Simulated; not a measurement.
Reactions of CH$_{3}$ClZn, SMILES `Cl[CH2][ZnH]`.

Program: an electronic-structure code. Geometries: PBE0-D4/def2-TZVP. ΔE: electronic, gas phase. CBS: MP2 limit from def2 TZ/QZ plus the TZ coupled-cluster correction, frozen cores. This one scheme is used for every species. Scalar relativity is left out up to krypton. Each species was taken in one conformer, which may not be the lowest.

Problem. Order these by ΔE at CCSD(T)/CBS, lowest first. (Estimate.)
A. `Cl[CH2][ZnH]` + NH₃ → `[NH2][ZnH]` + `CCl`
B. `Cl[CH2][ZnH]` + `OCF` → `FC[O][ZnH]` + `CCl`
C. `Cl[CH2][ZnH]` + H₂O → `O[CH2][ZnH]` + HCl
D. `Cl[CH2][ZnH]` + `BOC` → `CO[BH][ZnH]` + `CCl`
E. `Cl[CH2][ZnH]` + `OBCl` → `OB(Cl)CCl` + `[ZnH2]`
F. `Cl[CH2][ZnH]` + H–F → `FCCl` + `[ZnH2]`
G. `Cl[CH2][ZnH]` + CH₃OH → `C[O][ZnH]` + `CCl`

Solution. B (-0.89 eV), G (-0.63 eV), A (-0.40 eV), E (-0.24 eV), D (+0.11 eV), C (+0.61 eV), F (+0.77 eV).

Largest T1 diagnostic: 0.017, for `C[O][ZnH]`.

Wall-clock times of runs on species here: PBE0-D4/def2-TZVP vibrational analysis (17 runs), 0.8 s to 3.5 min each. They ran on 2 to 4 threads of various AMD EPYC and Arm Neoverse processors (where recorded). Some shared hosts; development build.
